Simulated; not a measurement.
Reaction (redistribution): `C[SiH](N)O[SiH3]` + `N[SiH](F)BCl` → `C[Si@H](N)[Si@@H](N)F` + `[SiH3]OBCl`

Gas-phase electronic energies from the program, PBE0-D4/def2-TZVP geometries. CCSD(T)/CBS adds triple-zeta CCSD(T) − MP2 to the extrapolated MP2 energy (def2 sets, frozen cores). This one scheme is used for every species. One conformer a species, not always the lowest.

| species | HF/def2-TZVPP energy (Eh) |
| --- | --- |
| `C[SiH](N)O[SiH3]` | -750.53300 |
| `N[SiH](F)BCl` | -929.56427 |
| `C[Si@H](N)[Si@@H](N)F` | -829.59038 |
| `[SiH3]OBCl` | -850.51056 |

Task: Work out ΔE.

Result: ΔE = (-829.59038) + (-850.51056) − (-750.53300) − (-929.56427) = -0.00367 Eh = -9.6 kJ/mol. CCSD(T)/CBS gives -20.6 kJ/mol.

Largest T1 diagnostic among the species: 0.013.

From PBE to PBE0 (25 % exact exchange), in def2-TZVPP and without D4, ΔE moves by +5.5 kJ/mol. In def2-TZVPP, CCSD(T) changes the Hartree–Fock value by −12.5 kJ/mol (the triples alone add −2.8 kJ/mol) and MP2 changes it by −12.3 kJ/mol.

Wall-clock time of a run on species here: PBE0-D4/def2-TZVP vibrational analysis, 3.2 min. It ran on 2 threads (processor not recorded). Development build of the program.
